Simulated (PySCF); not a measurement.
C₅H₂FN₂S (doublet state).
Cartesian coordinates in Å at the GFN2-xTB level; atoms count from 1:
```xyz
11
C5H2FN2S angstrom
C      1.9207    0.5486   -0.7866
C      1.6528   -0.3930    0.0271
F      2.0980   -1.6368    0.0767
S      0.4818   -0.0614    1.4575
C     -1.1106   -0.0165    0.4985
C     -1.1601    1.1861   -0.2968
N     -1.1578    2.1401   -0.9239
C     -1.2261   -1.1945   -0.3278
N     -1.2802   -2.1285   -0.9809
H      1.6838    1.5606   -0.9913
H     -1.8969   -0.0020    1.2615
```

The hyperfine couplings belong to this conformer and change with its torsions.

The species is `[C](=C(/SC(C#N)C#N)F)/[H]` [radical].

Method: UKS B3LYP, pcH-1 on C F H N S, non-relativistic, mean-field spin-orbit, GIAO (PySCF 2.14.0). Geometry: GFN2-xTB, one conformer, isolated molecule. Couplings are sensitive to structure, and on GFN2-xTB geometries they can be far from those on DFT ones. No stability test was run, so a lower SCF solution isn't excluded.

Match the computed a_iso(13C) values +219.0, -36.8, -5.1, +1.7 MHz (means over equivalent nuclei) with the sites C1; C2; C5; C6/C8.

```tsv
site	a_iso (MHz)	ρ(0) (bohr⁻³)	position	distance from C1 (Å)	spin population	largest |T| (MHz)
C1	+219.0	+0.1950	largest spin population	0.00	+0.96	142.8
C2	-36.8	-0.0328	1 bond from C1	1.27	-0.12	22.7
C5	-5.1	-0.0045	3 bonds from C1	3.34	-0.01	0.9
C6/C8	+1.7	+0.0015	4 bonds from C1	3.41	0.00	0.8
```

Match the computed a_iso(1H) values -7.8, +6.7 MHz with the sites H10; H11.

```csv
site,a_iso (MHz),ρ(0) (bohr⁻³),position,distance from C1 (Å),bound to,spin population there,largest |T| (MHz)
H10,-7.8,-0.0017,1 bond from C1,1.06,C1,+0.96,40.2
H11,+6.7,+0.0015,4 bonds from C1,4.37,C5,-0.01,2.2
```

ρ(0) is the spin density at the nucleus and T the dipolar tensor; a_iso includes a spin–orbit part; entries for several nuclei are means. The largest Mulliken spin populations are on C1 (+0.96), S4 (+0.17) and C2 (-0.12).

Nuclei that the bonding pattern makes equivalent are averaged, as if the motion that swaps them (rotation, inversion, ring flip) were fast.

Run time: the PySCF run behind this (11 atoms in its input) needed 83 s of wall time on one thread of Arm Neoverse V2, with a peak memory of 0.93 GiB. The host was shared with other jobs, which can slow a run.
